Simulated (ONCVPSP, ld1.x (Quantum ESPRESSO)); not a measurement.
Hardness and transferability of assorted potentials

Generated with ld1.x 7.5 (TM, RRKJ, ultrasoft, PAW), atompaw 4.2 or ONCVPSP 4.0.1. The cutoff is in Ry: for ld1.x and atompaw files where the sum of valence levels is converged to 10 mRy in a Bessel basis, for ONCV files where the hardest occupied wave has 1 mHa per electron of residual kinetic energy. The error is the largest all-electron minus pseudo excitation energy over each file’s own four to seven test configurations (ionisations up to +4, promotions, holes and added fractions of an electron), all of which were solved. The labels leave out finer settings (local radius, basis sizes, second energies), which also bear on the numbers. Spin-polarised tests are not counted. The rows are a selection from randomly drawn settings: files with unsolved tests, undetermined cutoffs or missed reference levels are left out.

A true bound ghost makes a file unfit for plane-wave use even where its test errors are small: the radial tests pick states by their node count and pass the ghost by.

| element | potential | cutoff (Ry) | largest error (meV) | bound ghosts |
| --- | --- | --- | --- | --- |
| S | ultrasoft, PBE, non-relativistic, rc 1.25/1.45/1.35 (spd), local smoothed, core correction yes, reference 3s2 3p3.5 | 25 | +13 | none |
| Zn | ONCV, PBEsol, scalar-relativistic, rc 0.90/1.10/1.10 (spd), local smoothed, core correction yes, reference 3s2 3p6 3d10 4s2, qcut 14/12.4/13.8, projectors 3/2/3 | 158 | +72 | none |
| Nb | TM, PBE, scalar-relativistic, rc 1.75/2.15/2.10 (spd), local s, core correction yes, reference 4s2 4p6 4d3 5s0 5p0 | 40 | +1543 | none |
| Ag | ONCV, PBEsol, fully relativistic, rc 1.45/1.20/1.80 (spd), local smoothed, core correction yes, reference 4s2 4p6 4d10, qcut 7/10.4/7.6, projectors 2/2/2 | 84 | +51 | none |
| Sn | ONCV, LDA (Perdew-Zunger), scalar-relativistic, rc 2.10/2.10 (sp), local smoothed, core correction yes, reference 5s1 5p3, qcut 3.3/3.4, projectors 1/1 | 12 | -457 | none |
| Ce | ONCV, PBE, scalar-relativistic, rc 2.65/2.50/2.30/1.65 (spdf), local smoothed, core correction yes, reference 4f1 5s2 5p6 5d1 6s1.75, qcut 4.2/5.3/4.2/9.5, projectors 2/2/2/2 | 79 | -235 | none |
| Au | ONCV, PW91, scalar-relativistic, rc 1.46/1.60/2.22/0.42 (spdf), local smoothed, core correction no, reference 4f14 5s2 5p6 5d10 6s1, qcut 7.4/9.7/7.9/24.6, projectors 2/2/2/2 | 3185 | -193 | s, p |

Question: Fill in the row for Hg: ONCV, PBEsol, scalar-relativistic, rc 1.40/1.70/1.95/1.90 (spdf), local smoothed, core correction yes, reference 5s2 5p6 5d10 6s2, qcut 6.7/7.4/8.6/6.5, projectors 2/2/2/2.

Answer: cutoff 44 Ry, largest error -43 meV, bound ghosts: none.

Question: Fill in the row for Es: ONCV, PBE, scalar-relativistic, rc 1.90/2.65/2.60/1.65 (spdf), local f, core correction yes, reference 5f11 6s2 6p6 7s2, qcut 6/4.6/3.5/9.1, projectors 2/2/2/0.

Answer: cutoff 77 Ry, largest error +46 meV, bound ghosts: s.

Time and hardware: 9 timed runs behind this took 1.8 to 7.9 s of wall time each (median 4.3 s), on one thread (processor not recorded).
